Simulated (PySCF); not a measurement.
AlCl3H3N, neutral, multiplicity 1.

```xyz
8

Al     0.0000     0.0000     0.0156
Cl    -1.8098     1.0449     0.4100
Cl     1.8098     1.0449     0.4100
Cl     0.0000    -2.0898     0.4100
N      0.0000     0.0000    -2.0036
H      0.0000    -0.9591    -2.3628
H      0.8306     0.4795    -2.3628
H     -0.8306     0.4795    -2.3628
```

The structure is a stationary point at B3LYP-D3(BJ)/def2-SVP. The isomer is the one that the SMILES or the coordinates give; other isomers of the formula were not compared.

Level of theory: PBE0/pcSseg-1 in PySCF. Non-relativistic, no solvent.

### Question
Give the absolute GIAO shielding of each atom: isotropic value and principal components (ppm). (An estimate is asked for; the answer gives what the named calculation found.)

### Answer

```
atom  σ(iso)    σ11    σ22     σ33   span
----  ------  -----  -----  ------  -----
Al1    455.2  388.1  488.8   488.8  100.8
Cl2    943.9  883.7  896.9  1051.1  167.4
Cl3    943.9  883.7  896.9  1051.1  167.4
Cl4    943.9  883.7  896.9  1051.1  167.4
N5     218.0  212.0  212.0   230.1   18.2
H6      28.9   22.3   26.5    38.0   15.8
H7      28.9   22.3   26.5    38.0   15.8
H8      28.9   22.3   26.5    38.0   15.8
```
